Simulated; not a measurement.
Species: the mendelevium ion Md0.5+. Configuration: [Rn] 5f11.5 7s1 7p2 (fractional occupations, a model configuration).

All-electron calculation, scalar-relativistic Kohn-Sham, PBE, spin-unpolarised, spherical densities, point nucleus. Program: a radial shooting solver on a logarithmic mesh with Libxc functionals.

Energy parts (eV):
part                       energy
total                  -970173.35
kinetic                1199848.28
electron-nucleus      -2509162.53
Hartree                 354397.65
exchange-correlation    -15256.75

Orbitals (lengths in bohr, moments of r in powers of bohr; <r^-3> diverges for s and p1/2):
orbital	occ.	eigenvalue (eV)	<r^-3>	<r>
1s	2	-146710.0	-	0.01176
2s	2	-28477.99	-	0.04938
2p	6	-22712.08	71580	0.04751
3s	2	-7408.093	-	0.1278
3p	6	-5843.374	18030	0.1346
3d	10	-4693.604	1816	0.1231
4s	2	-1997.109	-	0.2743
4p	6	-1488.977	4978	0.3003
4d	10	-1050.796	465.5	0.3102
4f	14	-610.5508	107.7	0.2995
5s	2	-473.2446	-	0.5550
5p	6	-309.9542	1298	0.6314
5d	10	-158.9724	102.5	0.7271
6s	2	-77.2109	-	1.207
6p	6	-38.6334	205.1	1.520
5f	11.5	-21.3891	13.18	1.021
7s	1	-10.7822	-	3.162
7p	2	-5.1656	18.72	4.405

The highest occupied level is 7p at -5.166 eV. Summed over all electrons, <r^2> = 101.2 bohr^2, which gives a Langevin (diamagnetic) susceptibility term of -80.2 x 10^-6 cm^3/mol. The density falls to 0.001 e/bohr^3 at r = 5.47 bohr.

The run behind this took 0.21 s (wall time) on one thread (processor not recorded).
